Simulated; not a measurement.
Two isomers of C2H6N2Si: A = `C/N=C1\N[SiH2]1`, B = `C[SiH]1N=C1N`.

Isolated molecules relaxed with PBE0-D4/def2-TZVP; ΔE leaves out vibrations. CBS: MP2 limit from def2 TZ/QZ plus the TZ coupled-cluster correction, frozen cores. DFT in def2-TZVPP. B3LYP here is the variant with VWN-RPA as its local correlation; programs differ in this. One conformer a species, not always the lowest.

A:

```xyz
11

C    -0.4587    0.6538    1.8068
N     0.7017    0.2203    1.0569
C     0.5144   -0.1598   -0.1249
N    -0.5377   -0.3166   -1.0189
Si    0.9362   -0.7455   -1.7990
H    -0.6034    1.7350    1.6963
H    -1.3915    0.1557    1.5067
H    -0.2963    0.4571    2.8680
H    -1.4918    0.0059   -0.9912
H     1.4914    0.1606   -2.8323
H     1.1356   -2.1665   -2.1684
```

B:

Z-matrix (Å, degrees):
```
C
Si 1 1.857
H 1 1.094 2 110.1
H 1 1.093 2 111.1 3 119.3
H 1 1.091 2 110.5 3 -119.9
N 2 1.761 1 121.2 3 86.3
C 2 1.776 1 124.3 3 137.8
H 2 1.483 1 112.4 3 -62.5
N 7 1.339 2 161.6 1 73.8
H 9 1.009 7 118.9 2 178.2
H 9 1.002 7 120.3 2 15.6
```

(1) Which is lower in electronic energy at CCSD(T)/CBS, and by how much? (Estimate.)

(2) Give E(B) − E(A) in kcal/mol with CCSD(T)/def2-TZVPP, B3LYP-D4, MP2/def2-TZVPP, ωB97M-V, PBE-D4, B2PLYP, CCSD/def2-TZVPP. (Best estimate.)

Largest T1 diagnostic: 0.014.

Answers

(1) The calculation gave: B, by 26.0 kcal/mol.

(2) The program gave: CCSD(T)/def2-TZVPP -25.4, B3LYP-D4 -24.3, MP2/def2-TZVPP -26.5, ωB97M-V -26.7, PBE-D4 -24.5, B2PLYP -25.3, CCSD/def2-TZVPP -25.5. None reverses the order clearly.

From PBE to PBE0 (25 % exact exchange), in def2-TZVPP and without D4, E(B) − E(A) moves by −1.2 kcal/mol.

Wall times of runs on species here (11 atoms): PBE-D4/def2-TZVPP single point (2 runs), 2.2 to 2.9 s each; PBE0-D4/def2-TZVPP single point (2 runs), 2.6 to 2.7 s each; B3LYP-D4/def2-TZVPP single point (2 runs), 3.9 to 4.1 s each; wB97M-V/def2-TZVPP single point (2 runs), 9.5 to 10 s each; PBE0-D4/def2-TZVP relaxation (2 runs), 23 to 60 s each; CCSD(T)/def2-TZVPP single point (2 runs), 2.1 min each. They ran on 4 threads of Arm Neoverse V1 or Arm Neoverse V2. The hosts were shared, so the times are rough. The program was a development build.
